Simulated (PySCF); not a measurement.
Isomers of C4H9ClO2Si2.

All values: PBE0/pcSseg-1 (PySCF) at GFN2-xTB geometries, gas phase, one conformer each.

(1) Rank by dipole moment, highest first.
A. `[O:1]=[C:2]1[CH2:3][CH2:4][Si@@:5]([Cl:6])([O:7][SiH3:8])[CH2:9]1` with C4–Si5–O7–Si8 -140°, O1–C2–C3–C4 134°, C2–C3–C4–Si5 34°, C3–C4–Si5–Cl6 105°, C4–Si5–C9–C2 -9°
B. `[O:1]=[CH:2][O:3][C@@H:4]1[SiH2:5][SiH2:6][CH2:7][C@H:8]1[Cl:9]` with O1–C2–O3–C4 3°, C2–O3–C4–Si5 -33°, O3–C4–Si5–Si6 -147°, C4–Si5–Si6–C7 -2°, Si5–Si6–C7–C8 28°, Si6–C7–C8–Cl9 -175°
C. `[CH2:1]=[C:2]1[SiH2:3][O:4][Si@@:5]1([Cl:6])[CH2:7][O:8][CH3:9]` with O4–Si5–C7–O8 66°, Si5–C7–O8–C9 -176°
D. `[CH3:1][C:2](=[O:3])[C@@H:4]1[CH2:5][Si@@H:6]([Cl:7])[O:8][SiH2:9]1` with C1–C2–C4–C5 -154°, C2–C4–C5–Si6 -68°, C4–C5–Si6–Cl7 -141°, C5–Si6–O8–Si9 8°, Si6–O8–Si9–C4 13°
E. `[CH:1]#[C:2][Si@@H:3]([O:4][CH2:5][CH3:6])[O:7][SiH2:8][Cl:9]` with C2–Si3–O4–C5 -55°, Si3–O4–C5–C6 158°, C2–Si3–O7–Si8 -67°, Si3–O7–Si8–Cl9 129°
F. `[O:1]=[CH:2][O:3][C@@H:4]1[SiH2:5][SiH2:6][CH2:7][C@@H:8]1[Cl:9]` with O1–C2–O3–C4 0°, C2–O3–C4–Si5 -159°, O3–C4–Si5–Si6 -151°, C4–Si5–Si6–C7 2°, Si5–Si6–C7–C8 26°, Si6–C7–C8–Cl9 63°

(2) Rank by HOMO energy, highest first.
A. `[O:1]=[C:2]1[CH2:3][CH2:4][Si@@:5]([Cl:6])([O:7][SiH3:8])[CH2:9]1` with C4–Si5–O7–Si8 -140°, O1–C2–C3–C4 134°, C2–C3–C4–Si5 34°, C3–C4–Si5–Cl6 105°, C4–Si5–C9–C2 -9°
B. `[CH:1]#[C:2][Si@@H:3]([O:4][CH2:5][CH3:6])[O:7][SiH2:8][Cl:9]` with C2–Si3–O4–C5 -55°, Si3–O4–C5–C6 158°, C2–Si3–O7–Si8 -67°, Si3–O7–Si8–Cl9 129°
C. `[O:1]=[CH:2][O:3][C@@H:4]1[SiH2:5][SiH2:6][CH2:7][C@@H:8]1[Cl:9]` with O1–C2–O3–C4 0°, C2–O3–C4–Si5 -159°, O3–C4–Si5–Si6 -151°, C4–Si5–Si6–C7 2°, Si5–Si6–C7–C8 26°, Si6–C7–C8–Cl9 63°
D. `[CH3:1][C:2](=[O:3])[C@@H:4]1[CH2:5][SiH2:6][O:7][Si@H:8]1[Cl:9]` with C1–C2–C4–C5 -154°, C2–C4–C5–Si6 -73°, C4–C5–Si6–O7 -31°, C5–Si6–O7–Si8 10°, Si6–O7–Si8–Cl9 -106°
E. `[O:1]=[CH:2][O:3][C@@H:4]1[SiH2:5][SiH2:6][CH2:7][C@H:8]1[Cl:9]` with O1–C2–O3–C4 3°, C2–O3–C4–Si5 -33°, O3–C4–Si5–Si6 -147°, C4–Si5–Si6–C7 -2°, Si5–Si6–C7–C8 28°, Si6–C7–C8–Cl9 -175°

(3) Rank by the highest Hirshfeld charge on any atom, highest value first.
A. `[CH3:1][C:2](=[O:3])[C@@H:4]1[CH2:5][Si@H:6]([Cl:7])[O:8][SiH2:9]1` with C1–C2–C4–C5 -157°, C2–C4–C5–Si6 -147°, C4–C5–Si6–Cl7 135°, C5–Si6–O8–Si9 -3°, Si6–O8–Si9–C4 -11°
B. `[O:1]=[C:2]([OH:3])/[CH:4]=[CH:5]\[C@H:6]([Cl:7])[SiH2:8][SiH3:9]` with O1–C2–O3–H 0°, O1–C2–C4–C5 -10°, C4–C5–C6–Cl7 -169°, C5–C6–Si8–Si9 -142°
C. `[CH2:1]=[CH:2][Si@:3]1([Cl:4])[O:5][CH2:6][CH2:7][SiH2:8][O:9]1` with C1–C2–Si3–Cl4 4°, C2–Si3–O5–C6 -143°, Si3–O5–C6–C7 55°, O5–C6–C7–Si8 -60°, C6–C7–Si8–O9 39°
D. `[O:1]=[C:2]1[CH2:3][CH2:4][Si@@:5]([Cl:6])([O:7][SiH3:8])[CH2:9]1` with C4–Si5–O7–Si8 -140°, O1–C2–C3–C4 134°, C2–C3–C4–Si5 34°, C3–C4–Si5–Cl6 105°, C4–Si5–C9–C2 -9°
E. `[CH:1]#[C:2][Si@@H:3]([O:4][CH2:5][CH3:6])[O:7][SiH2:8][Cl:9]` with C2–Si3–O4–C5 -55°, Si3–O4–C5–C6 158°, C2–Si3–O7–Si8 -67°, Si3–O7–Si8–Cl9 129°
F. `[O:1]=[CH:2][O:3][C@@H:4]1[SiH2:5][SiH2:6][CH2:7][C@@H:8]1[Cl:9]` with O1–C2–O3–C4 0°, C2–O3–C4–Si5 -159°, O3–C4–Si5–Si6 -151°, C4–Si5–Si6–C7 2°, Si5–Si6–C7–C8 26°, Si6–C7–C8–Cl9 63°

Answers

(1) D (4.79 D), E (3.00 D), C (2.59 D), A (2.38 D), F (1.62 D), B (0.75 D).

(2) A (-7.12 eV), D (-7.50 eV), E (-7.69 eV), C (-8.04 eV), B (-8.46 eV).

(3) E (+0.486 e), C (+0.463 e), D (+0.446 e), A (+0.416 e), F (+0.236 e), B (+0.223 e).

All values together:

```json
{"SMILES": "O=CO[C@@H]1[SiH2][SiH2]C[C@H]1Cl", "μ (D)": "0.75", "HOMO (eV)": "-7.69", "LUMO (eV)": "-0.44", "lowest IAO charge (e)": "-0.527 (C)", "highest IAO charge (e)": "+0.468 (Si)", "lowest Hirshfeld charge (e)": "-0.212 (O)", "highest Hirshfeld charge (e)": "+0.229 (Si)"}
{"SMILES": "C#C[Si@@H](OCC)O[SiH2]Cl", "μ (D)": "3.00", "HOMO (eV)": "-8.46", "LUMO (eV)": "-0.30", "lowest IAO charge (e)": "-0.881 (O)", "highest IAO charge (e)": "+1.356 (Si)", "lowest Hirshfeld charge (e)": "-0.298 (O)", "highest Hirshfeld charge (e)": "+0.486 (Si)"}
{"SMILES": "CC(=O)[C@@H]1C[SiH2]O[Si@H]1Cl", "μ (D)": "2.97", "HOMO (eV)": "-7.50", "LUMO (eV)": "-0.83", "lowest IAO charge (e)": "-0.882 (O)", "highest IAO charge (e)": "+1.134 (Si)", "lowest Hirshfeld charge (e)": "-0.313 (O)", "highest Hirshfeld charge (e)": "+0.408 (Si)"}
{"SMILES": "O=CO[C@@H]1[SiH2][SiH2]C[C@@H]1Cl", "μ (D)": "1.62", "HOMO (eV)": "-8.04", "LUMO (eV)": "-0.34", "lowest IAO charge (e)": "-0.529 (C)", "highest IAO charge (e)": "+0.437 (Si)", "lowest Hirshfeld charge (e)": "-0.254 (O)", "highest Hirshfeld charge (e)": "+0.236 (Si)"}
{"SMILES": "C=C([SiH2]O[SiH2]Cl)C(C)=O", "μ (D)": "5.31", "HOMO (eV)": "-7.71", "LUMO (eV)": "-1.67", "lowest IAO charge (e)": "-0.886 (O)", "highest IAO charge (e)": "+1.035 (Si)", "lowest Hirshfeld charge (e)": "-0.305 (O)", "highest Hirshfeld charge (e)": "+0.412 (Si)"}
{"SMILES": "CC(=O)[C@@H]1C[Si@@H](Cl)O[SiH2]1", "μ (D)": "4.79", "HOMO (eV)": "-7.64", "LUMO (eV)": "-0.85", "lowest IAO charge (e)": "-0.887 (O)", "highest IAO charge (e)": "+1.125 (Si)", "lowest Hirshfeld charge (e)": "-0.315 (O)", "highest Hirshfeld charge (e)": "+0.414 (Si)"}
{"SMILES": "CC(=O)[C@@H]1C[Si@H](Cl)O[SiH2]1", "μ (D)": "3.63", "HOMO (eV)": "-7.39", "LUMO (eV)": "-0.52", "lowest IAO charge (e)": "-0.885 (O)", "highest IAO charge (e)": "+1.128 (Si)", "lowest Hirshfeld charge (e)": "-0.315 (O)", "highest Hirshfeld charge (e)": "+0.416 (Si)"}
{"SMILES": "C=C[Si@]1(Cl)OCC[SiH2]O1", "μ (D)": "2.48", "HOMO (eV)": "-8.15", "LUMO (eV)": "-0.48", "lowest IAO charge (e)": "-0.883 (O)", "highest IAO charge (e)": "+1.403 (Si)", "lowest Hirshfeld charge (e)": "-0.313 (O)", "highest Hirshfeld charge (e)": "+0.463 (Si)"}
{"SMILES": "O=C(O)/C=C\\[C@H](Cl)[SiH2][SiH3]", "μ (D)": "2.80", "HOMO (eV)": "-7.56", "LUMO (eV)": "-1.96", "lowest IAO charge (e)": "-0.495 (O)", "highest IAO charge (e)": "+0.519 (C)", "lowest Hirshfeld charge (e)": "-0.218 (O)", "highest Hirshfeld charge (e)": "+0.223 (Si)"}
{"SMILES": "O=C1CC[Si@@](Cl)(O[SiH3])C1", "μ (D)": "2.38", "HOMO (eV)": "-7.12", "LUMO (eV)": "-0.58", "lowest IAO charge (e)": "-0.875 (O)", "highest IAO charge (e)": "+1.261 (Si)", "lowest Hirshfeld charge (e)": "-0.302 (O)", "highest Hirshfeld charge (e)": "+0.446 (Si)"}
{"SMILES": "C=C1[SiH2]O[Si@@]1(Cl)COC", "μ (D)": "2.59", "HOMO (eV)": "-7.62", "LUMO (eV)": "-0.96", "lowest IAO charge (e)": "-0.908 (O)", "highest IAO charge (e)": "+1.235 (Si)", "lowest Hirshfeld charge (e)": "-0.335 (O)", "highest Hirshfeld charge (e)": "+0.412 (Si)"}
{"SMILES": "[SiH3]OCOC1=C([SiH2]Cl)C1", "μ (D)": "2.34", "HOMO (eV)": "-7.01", "LUMO (eV)": "-0.60", "lowest IAO charge (e)": "-0.630 (O)", "highest IAO charge (e)": "+0.860 (Si)", "lowest Hirshfeld charge (e)": "-0.219 (O)", "highest Hirshfeld charge (e)": "+0.377 (Si)"}
```

Conformers: `[O:1]=[CH:2][O:3][C@@H:4]1[SiH2:5][SiH2:6][CH2:7][C@H:8]1[Cl:9]` with O1–C2–O3–C4 3°, C2–O3–C4–Si5 -33°, O3–C4–Si5–Si6 -147°, C4–Si5–Si6–C7 -2°, Si5–Si6–C7–C8 28°, Si6–C7–C8–Cl9 -175°; `[CH:1]#[C:2][Si@@H:3]([O:4][CH2:5][CH3:6])[O:7][SiH2:8][Cl:9]` with C2–Si3–O4–C5 -55°, Si3–O4–C5–C6 158°, C2–Si3–O7–Si8 -67°, Si3–O7–Si8–Cl9 129°; `[CH3:1][C:2](=[O:3])[C@@H:4]1[CH2:5][SiH2:6][O:7][Si@H:8]1[Cl:9]` with C1–C2–C4–C5 -154°, C2–C4–C5–Si6 -73°, C4–C5–Si6–O7 -31°, C5–Si6–O7–Si8 10°, Si6–O7–Si8–Cl9 -106°; `[O:1]=[CH:2][O:3][C@@H:4]1[SiH2:5][SiH2:6][CH2:7][C@@H:8]1[Cl:9]` with O1–C2–O3–C4 0°, C2–O3–C4–Si5 -159°, O3–C4–Si5–Si6 -151°, C4–Si5–Si6–C7 2°, Si5–Si6–C7–C8 26°, Si6–C7–C8–Cl9 63°; `[CH2:1]=[C:2]([SiH2:3][O:4][SiH2:5][Cl:6])[C:7]([CH3:8])=[O:9]` with C1–C2–Si3–O4 -149°, C2–Si3–O4–Si5 23°, Si3–O4–Si5–Cl6 152°, C1–C2–C7–C8 -61°; `[CH3:1][C:2](=[O:3])[C@@H:4]1[CH2:5][Si@@H:6]([Cl:7])[O:8][SiH2:9]1` with C1–C2–C4–C5 -154°, C2–C4–C5–Si6 -68°, C4–C5–Si6–Cl7 -141°, C5–Si6–O8–Si9 8°, Si6–O8–Si9–C4 13°; `[CH3:1][C:2](=[O:3])[C@@H:4]1[CH2:5][Si@H:6]([Cl:7])[O:8][SiH2:9]1` with C1–C2–C4–C5 -157°, C2–C4–C5–Si6 -147°, C4–C5–Si6–Cl7 135°, C5–Si6–O8–Si9 -3°, Si6–O8–Si9–C4 -11°; `[CH2:1]=[CH:2][Si@:3]1([Cl:4])[O:5][CH2:6][CH2:7][SiH2:8][O:9]1` with C1–C2–Si3–Cl4 4°, C2–Si3–O5–C6 -143°, Si3–O5–C6–C7 55°, O5–C6–C7–Si8 -60°, C6–C7–Si8–O9 39°; `[O:1]=[C:2]([OH:3])/[CH:4]=[CH:5]\[C@H:6]([Cl:7])[SiH2:8][SiH3:9]` with O1–C2–O3–H 0°, O1–C2–C4–C5 -10°, C4–C5–C6–Cl7 -169°, C5–C6–Si8–Si9 -142°; `[O:1]=[C:2]1[CH2:3][CH2:4][Si@@:5]([Cl:6])([O:7][SiH3:8])[CH2:9]1` with C4–Si5–O7–Si8 -140°, O1–C2–C3–C4 134°, C2–C3–C4–Si5 34°, C3–C4–Si5–Cl6 105°, C4–Si5–C9–C2 -9°; `[CH2:1]=[C:2]1[SiH2:3][O:4][Si@@:5]1([Cl:6])[CH2:7][O:8][CH3:9]` with O4–Si5–C7–O8 66°, Si5–C7–O8–C9 -176°; `[SiH3:1][O:2][CH2:3][O:4][C:5]1=[C:6]([SiH2:7][Cl:8])[CH2:9]1` with Si1–O2–C3–O4 41°, O2–C3–O4–C5 68°, C3–O4–C5–C6 3°, C5–C6–Si7–Cl8 97°.

Time and hardware: 12 timed runs behind this (PBE0/pcSseg-1 NMR shielding; inputs of 18 atoms) took 51 to 98 s of wall time each (median 58 s), on one thread of various Arm Neoverse and Intel Xeon processors. The hosts were shared, so the times are rough.
